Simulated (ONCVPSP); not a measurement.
## Scattering properties, ONCV potential for Hg (Z = 80)

```
Element                 : Hg
Generator               : ONCVPSP 4.0.1
Type                    : optimised norm-conserving Vanderbilt (ONCV)
Functional              : PBE
Relativity              : scalar-relativistic
Frozen core             : [Kr] 4d10
Valence charge          : 34
Reference configuration : 4f14 5s2 5p6 5d10 6s1.5 6p0.5
Partial waves           : 5s+6s: rc 1.15 bohr, ncon 4, nbas 9, qcut 8.3 1/bohr, 3 projectors, debl 1.1 Ha; 5p+6p: rc 1.70 bohr, ncon 4, nbas 8, qcut 8.4 1/bohr, 2 projectors; 5d: rc 1.50 bohr, ncon 3, nbas 7, qcut 7.5 1/bohr, 2 projectors, debl 1.4 Ha; 4f: rc 0.55 bohr, ncon 4, nbas 9, qcut 29.3 1/bohr, 2 projectors, debl 3.1 Ha
Local potential         : polynomial inside 0.45 bohr (lpopt 4, dvloc0 0 Ha)
Core correction         : Teter function, fcfact 5.5, rcfact 1.7
```

In the f channel the program set the typed energies aside and used -3.567, 0.250 Ha.

The phase is arctan(r·R′/R) of the radial function R(r), unwrapped; energies in Ha, scanned from -6 to 5 Ha. A pole is an energy at which the radial function vanishes at the test radius. The pseudo phase is shifted by a multiple of π to meet the all-electron one at the reference energy, and phase errors are pseudo minus all-electron; the curves can meet again beyond the range given. Levels narrower than the energy grid can be missing from the lists of poles.

```tsv
channel	radius (bohr)	reference energy (Ha)	poles, all-electron	poles, pseudo	unbroken range about the reference energy with phases within 0.05 rad	phase error 1 Ha above the reference energy (rad)
s	1.17	-0.28	-1.80	-1.80	the whole range	+0.000
p	1.72	-0.06	-2.11	-2.11	the whole range	-0.000
d	1.52	-0.40	1.50	1.50	below 2.9	-0.000
f	0.56	-3.57	4.93	4.93	the whole range	-0.000
```

Note: ghosts flagged at negative energy: s at -1077.8 eV, p at -432.0 eV; GHOST(+) flagged for d at 79.9 eV. A true bound ghost makes a file unfit for plane-wave use.

Phases in the d channel:

| E (Ha) | all-electron | pseudo |
| --- | --- | --- |
| -5.96 | 1.310 | 1.309 |
| -5.40 | 1.288 | 1.288 |
| -4.84 | 1.262 | 1.262 |
| -4.28 | 1.226 | 1.226 |
| -3.72 | 1.178 | 1.177 |
| -3.16 | 1.105 | 1.105 |
| -2.60 | 0.984 | 0.984 |
| -2.04 | 0.751 | 0.751 |
| -1.48 | 0.225 | 0.225 |
| -0.92 | -0.608 | -0.608 |
| -0.36 | -1.113 | -1.113 |
| 0.20 | -1.342 | -1.342 |
| 0.76 | -1.467 | -1.467 |
| 1.32 | -1.549 | -1.549 |
| 1.88 | -1.613 | -1.613 |
| 2.44 | -1.669 | -1.670 |
| 3.00 | -1.727 | -1.703 |
| 3.56 | -1.794 | -1.787 |
| 4.12 | -1.883 | -1.875 |
| 4.68 | -2.022 | -2.007 |

The ONCVPSP run behind this took 7.3 s on one thread (processor not recorded).
